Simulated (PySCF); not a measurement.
C2H5ClOSi, SMILES C=CO[SiH2]Cl. Atoms are numbered in the order given.

```xyz
10

C     -2.9285     0.7281     0.1402
C     -1.7016     0.2108     0.1977
O     -0.5995     0.8869    -0.2410
Si     0.8715     0.2731    -0.7152
Cl     1.5412    -1.0958     0.6956
H     -3.1049     1.7199    -0.2818
H     -3.7741     0.1583     0.5274
H     -1.5011    -0.7791     0.6264
H      0.7591    -0.4459    -2.0082
H      1.7957     1.4236    -0.7759
```
Charge 0, spin multiplicity 1.

The structure is a stationary point at B3LYP-D3(BJ)/def2-SVP. This is a generated structure with no PubChem entry under its InChIKey; it may be hypothetical. Other conformers were not sampled.

Level of theory: PBE0/def2-TZVP (PySCF).

Atomic charges (e):

```
atom  Löwdin  meta-Löwdin    IAO
----  ------  -----------  -----
C1     -0.24        -0.32  -0.38
C2     -0.32         0.09   0.06
O3      0.13        -0.56  -0.59
Si4    -0.09         0.91   1.04
Cl5     0.20        -0.31  -0.33
H6      0.13         0.13   0.16
H7      0.13         0.14   0.16
H8      0.13         0.11   0.14
H9     -0.04        -0.11  -0.14
H10    -0.03        -0.09  -0.12
```

Computed Mayer and Wiberg (Löwdin basis) orders of the bonds:
```tsv
bond	Mayer	Wiberg
C1–C2	1.93	2.21
C2–O3	1.02	1.58
O3–Si4	1.17	1.53
Si4–Cl5	1.14	1.81
C1–H6	0.95	0.89
C1–H7	0.95	0.89
C2–H8	0.94	0.85
Si4–H9	0.93	0.95
Si4–H10	0.94	0.95
```
